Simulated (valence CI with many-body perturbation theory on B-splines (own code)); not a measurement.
## Energy levels of Th XLI

Calculated by valence CI with perturbative core correlation (CI+MBPT): four valence electrons over a frozen Dirac-Fock core [Kr] 4d10, radial functions for each j: 7 s, 7 p, 7 d, 7 f, 4 g, 2 h, with the one-electron correlation potential Σ1, the two-electron term Σ2, the three-electron term Σ3, Breit, model QED; selected CI, second order for the rest, scaled by the run's own slope (own B-spline code, finite nucleus).

No measured spectrum was set against this ion. As an estimate, large intervals hold to a few tenths of a per cent, small ones and those within an open d or f shell to about a per cent. Excitations out of the core, of the other parity, are not computed and may begin above about 236 eV (a cautious bound); beyond it only levels of the ground parity were kept, without lifetimes.

Levels 1 to 45 of 122, with energies above the lowest level, (4f5/2^4) J=4. "Leading %" is the weight of the configuration and term that name the level; weights of strongly mixed levels are sums over their largest components and can fall short. In the jj column 3d3/2^4 stands for four electrons in 3d with j = 3/2. Lifetimes count E1, E2, E3, M1 and M2 decay at the calculated energies, and are blank where another channel may lead or the interval is too uncertain; long ones can be off by a factor of two.

```tsv
No.	Configuration	Term	J	E (cm⁻¹)	Leading %	Second component	g	Lifetime	Leading jj
1	4f4	5I	4	0.0	51	34 % 4f4 3H	0.731		4f5/2^4 (88 %)
2	4f4	3F	2	44604	35	18 % 4f4 3D	0.867	29.1 s	4f5/2^4 (96 %)
3	4f4	5I	5	73291	76	20 % 4f4 3H	0.930	60.8 μs	4f5/2^3 4f7/2 (92 %)
4	4f4	5I	4	102410	29	23 % 4f4 3G	0.969	62.7 μs	4f5/2^3 4f7/2 (86 %)
5	4f4	5I	6	106590	47	35 % 4f4 3K	0.988	803 μs	4f5/2^3 4f7/2 (80 %)
6	4f4	5F	1	109020	65	30 % 4f4 3D	0.218	157 μs	4f5/2^3 4f7/2 (97 %)
7	4f4	3K	7	117670	37	31 % 4f4 3L	1.006	34.4 ms	4f5/2^3 4f7/2 (88 %)
8	4f4	3G	3	121030	40	32 % 4f4 5F	0.994	157 μs	4f5/2^3 4f7/2 (97 %)
9	4f4	5G	2	123890	43	15 % 4f4 3F	0.744	143 μs	4f5/2^3 4f7/2 (96 %)
10	4f4	3M	8	124650	27	26 % 4f4 3K	1.019	264 ms	4f5/2^3 4f7/2 (93 %)
11	4f4	5G	3	128780	44	25 % 4f4 3F	1.035	56.8 μs	4f5/2^3 4f7/2 (97 %)
12	4f4	3P	0	129900	54	37 % 4f4 5D		214 ms	4f5/2^4 (93 %)
13	4f4	3P	2	135500	30	28 % 4f4 5S	1.390	316 μs	4f5/2^3 4f7/2 (89 %)
14	4f4	3G	5	151780	27	20 % 4f4 3I	1.086	250 μs	4f5/2^3 4f7/2 (86 %)
15	4f4	5F	4	173400	33	20 % 4f4 3F	1.172	215 μs	4f5/2^3 4f7/2 (70 %)
16	4f4	5I	6	174950	45	42 % 4f4 3K	0.974	28.8 μs	4f5/2^2 4f7/2^2 (85 %)
17	4f4	5I	7	190490	53	39 % 4f4 3L	1.042	53.0 μs	4f5/2^2 4f7/2^2 (80 %)
18	4f4	5D	1	195010	69	31 % 4f4 3P	1.492	102 μs	4f5/2^3 4f7/2 (94 %)
19	4f4	5G	4	200600	27	19 % 4f4 3F	1.122	133 μs	4f5/2^3 4f7/2 (69 %)
20	4f4	3M	8	200940	40	37 % 4f4 5I	1.069	66.1 μs	4f5/2^2 4f7/2^2 (85 %)
21	4f4	3H	4	208480	31	24 % 4f4 5G	1.003	25.0 μs	4f5/2^2 4f7/2^2 (90 %)
22	4f4	5F	2	211890	35	20 % 4f4 1D	1.177	43.1 μs	4f5/2^2 4f7/2^2 (82 %)
23	4f4	5G	5	212220	36	22 % 4f4 3G	1.154	69.6 μs	4f5/2^2 4f7/2^2 (58 %)
24	4f4	3H	6	213240	35	23 % 4f4 5G	1.107	437 μs	4f5/2^3 4f7/2 (77 %)
25	4f4	3G	3	215210	40	26 % 4f4 5G	0.962	37.6 μs	4f5/2^2 4f7/2^2 (92 %)
26	4f4	5F	5	216870	30	28 % 4f4 3I	1.095	55.8 μs	4f5/2^2 4f7/2^2 (70 %)
27	4f4	3F	2	217490	26	24 % 4f4 1D	1.139	45.3 μs	4f5/2^2 4f7/2^2 (80 %)
28	4f4	5D	3	221720	31	26 % 4f4 3F	1.204	145 μs	4f5/2^2 4f7/2^2 (55 %)
29	4f4	3P	1	224070	63	22 % 4f4 5F	1.021	47.5 μs	4f5/2^2 4f7/2^2 (95 %)
30	4f4	3M	9	231250	70	30 % 4f4 3L	1.035	74.2 μs	4f5/2^2 4f7/2^2 (100 %)
31	4f4	3L	8	232680	64	32 % 4f4 1L	1.009	133 μs	4f5/2^2 4f7/2^2 (96 %)
32	4f4	5D	2	236090	34	22 % 4f4 1D	1.223	51.7 μs	4f5/2^2 4f7/2^2 (63 %)
33	4f4	3F	4	236700	48	14 % 4f4 5F	1.181	58.0 μs	4f5/2^2 4f7/2^2 (90 %)
34	4f4	3P	0	238660	92	8 % 4f4 5D		145 μs	4f5/2^2 4f7/2^2 (97 %)
35	4f4	3H	5	239430	48	18 % 4f4 5G	1.059	69.2 μs	4f5/2^2 4f7/2^2 (82 %)
36	4f4	3F	2	243880	39	23 % 4f4 5G	0.805	33.7 μs	4f5/2^2 4f7/2^2 (90 %)
37	4f4	3I	6	244180	57	29 % 4f4 3H	1.044	91.7 μs	4f5/2^2 4f7/2^2 (94 %)
38	4f4	3I	7	253680	47	31 % 4f4 1K	1.054	92.9 μs	4f5/2^2 4f7/2^2 (92 %)
39	4f4	3F	3	258640	37	34 % 4f4 3D	1.119	103 μs	4f5/2^2 4f7/2^2 (70 %)
40	4f4	3H	6	260730	42	31 % 4f4 1I	1.058	80.0 μs	4f5/2^2 4f7/2^2 (73 %)
41	4f4	3M	10	266810	58	42 % 4f4 1N	1.052	2.24 ms	4f5/2^2 4f7/2^2 (91 %)
42	4f4	3H	4	267190	32	25 % 4f4 3G	0.995	40.2 μs	4f5/2^2 4f7/2^2 (59 %)
43	4f4	3H	4	274430	40	22 % 4f4 5D	1.088	61.2 μs	4f5/2^2 4f7/2^2 (92 %)
44	4f4	3K	6	276520	40	39 % 4f4 5G	1.082	78.8 μs	4f5/2^2 4f7/2^2 (80 %)
45	4f4	3K	7	282770	57	26 % 4f4 5I	1.035	20.8 μs	4f5/2 4f7/2^3 (88 %)
```

Where two levels of one J and parity lie close, their mixing, g and order are uncertain.

The ionisation energy to 4f3 4I°_9/2 of the next ion comes out as 1822 eV (NIST: 1830 ± 90 eV (theoretical)). All 122 levels together are meant to be complete up to 1903600 cm⁻¹.

The calculation behind this took 3 min on one thread of Intel Xeon at 2.3 GHz. The host was shared, so the time is rough.
